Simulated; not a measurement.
All-electron atom: Md84+ in [Ne] 3s2 3p5. Method: non-relativistic Kohn-Sham, LB94 model potential, spin-polarised, spherical densities, point nucleus; open shells are filled with parallel spins first (spin-orbit coupling, left out, can overturn this in heavy ions); relativity is left out, which matters for an element this heavy; computed with a radial shooting solver on a logarithmic mesh with Libxc functionals.

Radial electron density D(r) = 4 pi r^2 rho(r):

| r (bohr) | D(r) (e/bohr) | spin D(r) |
|---|---|---|
| 0.0006898 | 3.872 | 0.0000319 |
| 0.0007654 | 4.695 | 0.0000461 |
| 0.0008561 | 5.767 | 0.0000687 |
| 0.0009499 | 6.968 | 0.000100 |
| 0.001063 | 8.521 | 0.000151 |
| 0.001179 | 10.25 | 0.000222 |
| 0.001319 | 12.46 | 0.000336 |
| 0.001475 | 15.11 | 0.000511 |
| 0.001637 | 18.01 | 0.000754 |
| 0.001831 | 21.66 | 0.00115 |
| 0.002031 | 25.61 | 0.00169 |
| 0.002272 | 30.52 | 0.00257 |
| 0.002521 | 35.74 | 0.00378 |
| 0.00282 | 42.11 | 0.00572 |
| 0.003129 | 48.72 | 0.00837 |
| 0.0035 | 56.57 | 0.0126 |
| 0.003914 | 65.12 | 0.0188 |
| 0.004343 | 73.58 | 0.0273 |
| 0.004858 | 83.05 | 0.0405 |
| 0.00539 | 91.97 | 0.0581 |
| 0.006029 | 101.4 | 0.0850 |
| 0.00669 | 109.6 | 0.120 |
| 0.007483 | 117.4 | 0.173 |
| 0.008303 | 123.3 | 0.241 |
| 0.009287 | 127.9 | 0.340 |
| 0.01039 | 130.4 | 0.474 |
| 0.01153 | 130.7 | 0.637 |
| 0.01289 | 129.1 | 0.861 |
| 0.01431 | 126.4 | 1.12 |
| 0.016 | 122.9 | 1.46 |
| 0.01775 | 120.2 | 1.82 |
| 0.01986 | 119.1 | 2.25 |
| 0.02204 | 120.8 | 2.66 |
| 0.02465 | 126.0 | 3.07 |
| 0.02757 | 134.6 | 3.38 |
| 0.03059 | 144.5 | 3.51 |
| 0.03421 | 155.1 | 3.42 |
| 0.03796 | 162.3 | 3.07 |
| 0.04246 | 164.3 | 2.41 |
| 0.04712 | 158.9 | 1.61 |
| 0.0527 | 144.7 | 0.731 |
| 0.05848 | 125.5 | 0.137 |
| 0.06541 | 102.1 | 0.0369 |
| 0.07316 | 81.00 | 0.741 |
| 0.08118 | 67.50 | 2.17 |
| 0.0908 | 61.51 | 4.34 |
| 0.1007 | 62.68 | 6.52 |
| 0.1127 | 66.99 | 8.42 |
| 0.125 | 69.11 | 9.27 |
| 0.1399 | 65.52 | 8.96 |
| 0.1552 | 56.03 | 7.64 |
| 0.1736 | 41.48 | 5.60 |
| 0.1942 | 26.44 | 3.53 |
| 0.2154 | 15.04 | 1.99 |
| 0.241 | 6.908 | 0.905 |
| 0.2674 | 2.822 | 0.367 |
| 0.2991 | 0.8781 | 0.114 |
| 0.3318 | 0.2412 | 0.0311 |
| 0.3712 | 0.04686 | 0.00602 |
| 0.4118 | 0.007943 | 0.00102 |
| 0.4606 | 0.0008681 | 0.000111 |

D(r) has 3 maxima, at r = 0.0112, 0.0415, 0.125 bohr, and minima at 0.0197, 0.0930 bohr, inside which lie 1.97, 10.47 electrons.

The calculation behind this needed 0.1 s of wall time on one thread (processor not recorded).
